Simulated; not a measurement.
The gradient vanishes at this geometry of C2H8Ge2 (point group Cs), an open CH2–GeH2–CH2–GeH2 chain, formally a diradical, reached from a randomly distorted 1,3-digermacyclobutane ring.

```xyz
12

C     -1.4774     1.2708     1.3581
Ge     1.4562    -1.0914    -1.6343
C      0.2208     0.2442    -0.9984
Ge    -0.2993    -0.1372     0.9994
H     -1.0806     2.2774     1.5139
H      1.0234    -0.1008     1.7957
H      2.7936    -1.1165    -0.8292
H      0.8620    -2.5347    -1.6030
H      0.6539     1.2501    -1.0041
H     -0.7222     0.2394    -1.5555
H     -2.4906     1.2409     0.9487
H     -0.9397    -1.5424     1.0090
```
Charge 0, spin multiplicity 1.

Problem. Minimum or saddle, according to PBE/def2-TZVP, restricted?

Solution. Minimum. Vibrational wavenumbers (cm⁻¹): 43, 105, 126, 214, 332, 398, 422, 446, 449, 586, 614, 652, 686, 733, 747, 801, 818, 830, 952, 962, 1342, 1346, 1996, 2031, 2091, 2104, 3041, 3057, 3117, 3155. Another start of this set ends 261.3 kJ/mol lower at this level (the intact four-membered ring: bonds 4 C–Ge, 4 C–H, 4 Ge–H; D2h).
